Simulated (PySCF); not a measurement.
Molfile (atoms numbered from 1):
```
C5H15NSi2
     RDKit          3D

 23 22  0  0  0  0  0  0  0  0999 V2000
   -3.2656    0.7624    1.3665 C   0  0  0  0  0  0  0  0  0  0  0  0
   -3.3846    0.5249   -0.1024 C   0  0  0  0  0  0  0  0  0  0  0  0
   -2.8299   -0.4711   -0.8086 C   0  0  0  0  0  0  0  0  0  0  0  0
   -1.9362   -1.5544   -0.2978 C   0  0  0  0  0  0  0  0  0  0  0  0
   -0.1059   -1.1329   -0.6090 Si  0  0  0  0  0  4  0  0  0  0  0  0
    0.4890    0.7962    0.5968 Si  0  0  0  0  0  4  0  0  0  0  0  0
    2.1645    1.1691    0.3409 N   0  0  0  0  0  0  0  0  0  0  0  0
    3.2568    0.2464    0.5272 C   0  0  0  0  0  0  0  0  0  0  0  0
   -2.7247    1.7025    1.5708 H   0  0  0  0  0  0  0  0  0  0  0  0
   -4.2591    0.8668    1.8331 H   0  0  0  0  0  0  0  0  0  0  0  0
   -2.7303   -0.0434    1.8885 H   0  0  0  0  0  0  0  0  0  0  0  0
   -3.9882    1.2535   -0.6560 H   0  0  0  0  0  0  0  0  0  0  0  0
   -3.0072   -0.4791   -1.8906 H   0  0  0  0  0  0  0  0  0  0  0  0
   -2.1517   -2.5108   -0.8024 H   0  0  0  0  0  0  0  0  0  0  0  0
   -2.0607   -1.7257    0.7836 H   0  0  0  0  0  0  0  0  0  0  0  0
    0.1169   -0.9013   -2.0727 H   0  0  0  0  0  0  0  0  0  0  0  0
    0.7509   -2.2989   -0.2072 H   0  0  0  0  0  0  0  0  0  0  0  0
    0.0931    0.5653    2.0355 H   0  0  0  0  0  0  0  0  0  0  0  0
   -0.2881    1.9837    0.1252 H   0  0  0  0  0  0  0  0  0  0  0  0
    2.4334    2.1432    0.4253 H   0  0  0  0  0  0  0  0  0  0  0  0
    2.9384   -0.7739    0.2584 H   0  0  0  0  0  0  0  0  0  0  0  0
    4.1073    0.4942   -0.1302 H   0  0  0  0  0  0  0  0  0  0  0  0
    3.6409    0.1985    1.5656 H   0  0  0  0  0  0  0  0  0  0  0  0
  1  2  1  0
  2  3  2  0
  3  4  1  0
  4  5  1  0
  5  6  1  0
  6  7  1  0
  7  8  1  0
  1  9  1  0
  1 10  1  0
  1 11  1  0
  2 12  1  0
  3 13  1  0
  4 14  1  0
  4 15  1  0
  5 16  1  0
  5 17  1  0
  6 18  1  0
  6 19  1  0
  7 20  1  0
  8 21  1  0
  8 22  1  0
  8 23  1  0
M  END
```

Geometry: PBE0-D3(BJ)/def2-SVP; GIAO absolute shieldings from PySCF 2.14.0 with density-fitted response routines, gas phase, non-relativistic, averaged over equivalent atoms.

At PBE0/pcSseg-1 (225 basis functions, 81 s wall time on 1 thread of an Arm Neoverse N1, shared host):
```
      atoms  σ (ppm)
         C3     50.0
         C2     52.6
         C8    151.3
         C1    169.1
         C4    174.6
        Si6    397.4
        Si5    422.7
         N7    261.9
        H13    25.62
        H12    25.85
    H18/H19    26.45
    H16/H17    27.22
H21/H22/H23    28.69
    H14/H15    29.56
 H9/H10/H11    29.76
        H20    31.77
```

**Question.** Predict the values at wB97X-D/pcSseg-1 on the same geometry.

**Answer.** 
```
      atoms  σ at wB97X-D/pcSseg-1  change
         C3                   49.2    -0.8
         C2                   52.3    -0.3
         C8                  151.5    +0.2
         C1                  169.5    +0.4
         C4                  175.7    +1.1
        Si6                  399.1    +1.7
        Si5                  422.2    -0.5
         N7                  263.7    +1.8
        H13                  25.76   +0.14
        H12                  25.99   +0.14
    H18/H19                  26.67   +0.22
    H16/H17                  27.39   +0.17
H21/H22/H23                  28.83   +0.14
    H14/H15                  29.79   +0.23
 H9/H10/H11                  29.89   +0.13
        H20                  31.92   +0.15
```

The largest change is at Si6 (silicon bonded to N, Si, 2 H). Cost: 225 basis functions, 100 s wall time on 1 thread of an Arm Neoverse N1, shared host. The order of the carbon signals is the same at both levels.
